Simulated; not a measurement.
Results of a calculation; reference values are marked as such.
Task: Ionisation of the bohrium ion Bh3+, [Rn] 5f14 6d4, to Bh4+, [Rn] 5f14 6d3, under several functionals. Dirac Kohn-Sham, spin-unpolarised, spherical densities, finite nucleus; open shells fill j = l - 1/2 first; a radial shooting solver on a logarithmic mesh with Libxc functionals. Known Delta-SCF values: LDA (Slater exchange, Perdew-Zunger correlation) 37.631 eV; revPBE 37.122 eV; XLYP 37.205 eV. What does BP86 give, and what is its highest occupied eigenvalue?

Result: 37.375 eV by Delta-SCF; the 6d3/2 eigenvalue is -31.644 eV. NIST: 37.3 eV (semi-empirical).

Beside tabulated values, note that spin-unpolarised runs miss the spin-polarisation part of the exchange energy of open shells.

Run times: 10 timed runs behind this took 0.24 to 0.3 s of wall time each (median 0.28 s), on one thread (processor not recorded).
